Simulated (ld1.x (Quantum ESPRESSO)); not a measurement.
**arsenic TM: all-electron and pseudo phase curves**

```json
{
 "Element": "As (Z = 33)",
 "Generator": "ld1.x (Quantum ESPRESSO) 7.5",
 "Type": "norm-conserving Troullier–Martins (Kleinman–Bylander form)",
 "Functional": "LDA (PZ)",
 "Relativity": "scalar-relativistic",
 "Frozen core": "[Ar]",
 "Valence charge": "15",
 "Reference configuration": "3d10 4s2 4p0 (charge +3)",
 "Partial waves": "4s (bound): rc 1.30 bohr; 4p (bound, empty): rc 1.55 bohr; 3d (bound): rc 1.10 bohr",
 "Local potential": "the d channel",
 "Core correction": "Bessel-smoothed model core inside 0.55 bohr"
}
```

The phase is arctan(r·u′/u) with u = r·R(r), unwrapped; energies in Ry, scanned from -8 to 5 Ry. A pole is an energy at which the radial function vanishes at the test radius. The pseudo phase is shifted by a multiple of π to meet the all-electron one at the reference energy, and phase errors are pseudo minus all-electron; the curves can meet again beyond the range given. Levels narrower than the energy grid can be missing from the lists of poles.

```tsv
channel	radius (bohr)	reference energy (Ry)	poles, all-electron	poles, pseudo	unbroken range about the reference energy with phases within 0.05 rad	phase error 1 Ry above the reference energy (rad)
s	1.71	-3.30	1.38	0.50	below 0.5	-0.007
p	1.71	-2.44	3.23	2.74	below 5.0	-0.006
d	1.71	-5.53	-5.35	-5.35	below -1.3	+0.004
```

Note: ghost states, extra bound levels that the all-electron valence spectrum of the same l lacks: s at -416.7 eV, p at -194.4 eV. A true bound ghost makes a file unfit for plane-wave use.

Phases in the s channel:

```tsv
E (Ry)	all-electron	pseudo
-8.00	1.243	1.238
-7.76	1.231	1.225
-7.52	1.217	1.211
-7.28	1.202	1.195
-7.04	1.184	1.178
-6.80	1.165	1.158
-6.56	1.142	1.135
-6.32	1.116	1.109
-6.08	1.086	1.078
-5.84	1.050	1.042
-5.60	1.008	1.000
-5.36	0.956	0.948
-5.12	0.893	0.884
-4.88	0.813	0.804
-4.64	0.711	0.702
-4.40	0.580	0.571
-4.16	0.410	0.404
-3.92	0.199	0.194
-3.68	-0.049	-0.051
-3.44	-0.308	-0.309
-3.20	-0.547	-0.547
-2.96	-0.747	-0.748
-2.72	-0.904	-0.908
-2.48	-1.027	-1.032
-2.24	-1.122	-1.129
-2.00	-1.197	-1.207
-1.76	-1.257	-1.269
-1.52	-1.307	-1.321
-1.28	-1.348	-1.365
-1.04	-1.383	-1.402
-0.80	-1.412	-1.435
-0.56	-1.438	-1.464
-0.32	-1.461	-1.490
-0.08	-1.481	-1.515
0.16	-1.499	-1.538
0.40	-1.516	-1.561
0.64	-1.531	-1.584
0.88	-1.545	-1.607
1.12	-1.558	-1.631
1.36	-1.570	-1.658
1.60	-1.581	-1.690
1.84	-1.592	-1.728
2.08	-1.603	-1.779
2.32	-1.613	-1.852
2.56	-1.623	-1.973
2.80	-1.632	-2.212
3.04	-1.642	-2.787
3.28	-1.651	-3.679
3.52	-1.661	-4.152
3.76	-1.670	-4.354
4.00	-1.679	-4.458
4.24	-1.689	-4.523
4.48	-1.699	-4.567
4.72	-1.709	-4.600
4.96	-1.720	-4.625
```

Run time: the run behind this needed 1.4 s on one thread (processor not recorded).
